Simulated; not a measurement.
The numbers below are computed, except where a source is named.
Excited configurations of Fm II: one electron is placed in a higher orbital outside [Rn] 5f12. The ground configuration is [Rn] 5f12 7s1. Code: a radial shooting solver on a logarithmic mesh with Libxc functionals. Model: scalar-relativistic Kohn-Sham, LDA (Slater exchange, Perdew-Wang correlation), spin-polarised, spherical densities, finite nucleus; open shells are filled with parallel spins first (spin-orbit coupling, left out, can overturn this in heavy ions); Fermi nuclear charge, rms radius 5.89 fm (estimated from 0.836 A^(1/3) + 0.57 fm). Excitation = E - E(ground); binding = E(ion) - E, where the ion is the core of charge +2; n* = 2/sqrt(2 binding) in atomic units, and the quantum defect is n - n*.

outer orbital  excitation (eV)  binding (eV)     n*  quantum defect  eigenvalue (eV)
6d                       3.389         9.700  2.369           3.631           -6.271
6f                       9.531         3.558  3.911           2.089           -2.579
7p                       4.699         8.390  2.547           4.453           -6.445
7d                       8.405         4.684  3.409           3.591           -3.580
7f                      10.717         2.372  4.790           2.210           -1.831

The Delta-SCF ionisation energy is 13.089 eV (NIST Atomic Spectra Database: 12.4 eV, semi-empirical). Self-interaction in the functional shifts the binding energies and quantum defects, so they are the method's values and not measured ones. Open shells are spherical and high-spin; term and fine-structure splittings are not resolved. Spin-orbit splitting is averaged out at the scalar-relativistic level.

Run times: 7 timed runs behind this took 0.33 to 0.39 s of wall time each (median 0.36 s), on one thread (processor not recorded).
